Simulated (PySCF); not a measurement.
HfCpBr3: computed shieldings and shifts

HfCpBr3, C5H5Br3Hf, point group C1.

Geometry:
```csv
atom,x (Å),y (Å),z (Å)
Hf1,0.082,0.000,-1.330
C2,-1.250,-0.090,0.766
C3,-0.504,1.113,0.825
C4,0.867,0.773,0.906
C5,0.969,-0.643,0.911
C6,-0.339,-1.176,0.829
H7,-2.333,-0.170,0.670
H8,-0.913,2.122,0.788
H9,1.702,1.472,0.937
H10,1.895,-1.216,0.949
H11,-0.601,-2.232,0.796
Br12,2.437,0.002,-2.175
Br13,-1.015,1.966,-2.415
Br14,-1.016,-1.966,-2.414
```

GIAO calculations in PySCF 2.14 on the PBE0-D3(BJ)/def2-SVP structure: isolated species, scalar relativity only through the core potential, equivalent atoms averaged; basis pcSseg-1 (def2-TZVP on Hf).

(1) Give the isotropic shieldings (ppm) with PBE0, wB97X-D.

(2) And the chemical shifts, against references computed in the same way?

(3) Which part of the shielding of Br12/Br13/Br14 depends on the functional?

Results:

(1) 
```json
{"atoms": "Br12/Br13/Br14", "environment": "bromine bonded to Hf", "PBE0": "1847", "wB97X-D": "1917"}
{"atoms": "C2/C3/C4/C5/C6", "environment": "carbon bonded to 2 C, Hf, H", "PBE0": "64.0", "wB97X-D": "63.2"}
{"atoms": "H7/H8/H9/H10/H11", "environment": "hydrogen on a carbon bonded to 2 C, Hf", "PBE0": "24.43", "wB97X-D": "24.53"}
{"atoms": "HOMO–LUMO gap (eV)", "environment": "–", "PBE0": "5.86", "wB97X-D": "9.31"}
```

(2) 
```
           atoms  nucleus, reference   PBE0  wB97X-D
  Br12/Br13/Br14           ⁷⁹Br, HBr    738      659
  C2/C3/C4/C5/C6            ¹³C, TMS  120.5    121.4
H7/H8/H9/H10/H11             ¹H, TMS   6.84     6.85
```

(3) Diamagnetic: PBE0 3125, wB97X-D 3126 ppm; paramagnetic: PBE0 -1279, wB97X-D -1209 ppm. The diamagnetic part, set mainly by inner electrons, hardly moves; the paramagnetic part goes with low-lying magnetically allowed excitations and carries the spread.

Hf is described by an effective core potential, so it has no shielding of its own here; spin–orbit effects on the atoms bonded to it, which can be large, are absent, and the values of these neighbours are rough. Relativistic effects, spin–orbit coupling among them, are left out; they matter for Br and for the light atoms bonded to it. The averaged Br atoms aren't alike in the static structure (σ from 1834 to 1859 ppm); the average presumes fast exchange among these sites.

Wall times with 14 atoms in the input: PBE0/pcSseg-1 Hf:def2-TZVP NMR shielding, 89 s; wB97X-D/pcSseg-1 Hf:def2-TZVP NMR shielding, 98 s. They ran on one thread of Intel Xeon 6975P-C. This isn't a like-for-like benchmark. The hosts were shared with other jobs.
